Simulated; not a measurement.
The numbers below are computed, except where a source is named.
Question: These are the eigenvalues of the occupied orbitals of an atom or ion with whole-number occupations (eV). Code: a radial shooting solver on a logarithmic mesh with Libxc functionals. Model: Dirac Kohn-Sham, revPBE, spin-unpolarised, spherical densities, finite nucleus; Fermi nuclear charge, rms radius of each element as measured or else 0.836 A^(1/3) + 0.57 fm.

1s1/2: -113924.7
2s1/2: -22229.56
2p1/2: -21494.93
2p3/2: -17867.50
3s1/2: -6524.273
3p1/2: -6187.561
3p3/2: -5348.997
3d3/2: -4809.113
3d5/2: -4637.549
4s1/2: -2510.562
4p1/2: -2358.209
4p3/2: -2123.782
4d3/2: -1879.745
4d5/2: -1834.433
4f5/2: -1521.468
4f7/2: -1508.735

Which element is it, and in what charge state? The configuration may be excited. Open shells, if any, fill j = l - 1/2 first.

Answer: Z = 91, protactinium, charge +36: Pa36+ in [Kr] 4d10 4f9. The list shows which subshells hold electrons but not how many an open one holds; the 1s level, -4186.7 hartree, gives Z - s = 91.5 by -(Z - s)^2/2, which with screening and relativity narrows Z to a few neighbours, and the depths of the outer levels then fix element, charge and occupations together.

The calculation behind this took 0.11 s of wall time on one thread (processor not recorded).
